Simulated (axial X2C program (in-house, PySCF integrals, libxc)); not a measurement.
**How long does TsO⁻ take?**

A bond scan computed with an in-house relativistic program for diatomic molecules. Basis: Ts dyall-acv3z [15s17p12d9f1g], O dyall-av3z [7s6p3d2f] (cores contracted in-house).

Input file and command:
```json
{"zs": [117, 8], "q": -1, "bas": ["dyall-acv3z", "dyall-av3z"], "levels": ["PBE0", "HF", "PBEsol"], "cc": true, "r0": 2.28, "thr": -1.0, "nmax": 90, "npts": 10, "nst": 2, "ntry": 6}
```
```bash
python so2c_b.py task.json out
```

Keys: zs atomic numbers; q charge; bas basis sets; levels methods; cc coupled cluster on or off; r0 starting distance in Å; thr threshold in hartree for freezing inner shells (an s shell follows its p shell); nmax most natural virtual spinors; npts points on the curve; nst determinants followed; ntry starts of the search. HF also brings MP2.

Hardware: 1 thread of Arm Neoverse N1, on a shared host.

Wall time of one point of each curve, integrals apart:

```json
{"Hamiltonian": "spin-free", "level": "PBE0", "points": "10", "seconds a point": "1.1"}
{"Hamiltonian": "spin-free", "level": "HF", "points": "10", "seconds a point": "0.64"}
{"Hamiltonian": "spin-free", "level": "CCSD(T) (14 electrons, 88 virtuals)", "points": "7", "seconds a point": "9.1"}
{"Hamiltonian": "spin-free", "level": "PBEsol", "points": "10", "seconds a point": "0.65"}
{"Hamiltonian": "2c", "level": "PBE0", "points": "10", "seconds a point": "2.1"}
{"Hamiltonian": "2c", "level": "HF", "points": "10", "seconds a point": "1.5"}
{"Hamiltonian": "2c", "level": "CCSD(T) (14 electrons, 90 virtuals)", "points": "7", "seconds a point": "14"}
{"Hamiltonian": "2c", "level": "PBEsol", "points": "10", "seconds a point": "0.75"}
```

The rest:

Search with its distance optimisation 140 s, atoms 55 s, whole task 480 s. Coupled cluster runs on the points near the minimum only. The program drops outer points, and coupled cluster, when its time limit (not in the input) nears; MP2, further determinants and curves that did not converge are not in the table.
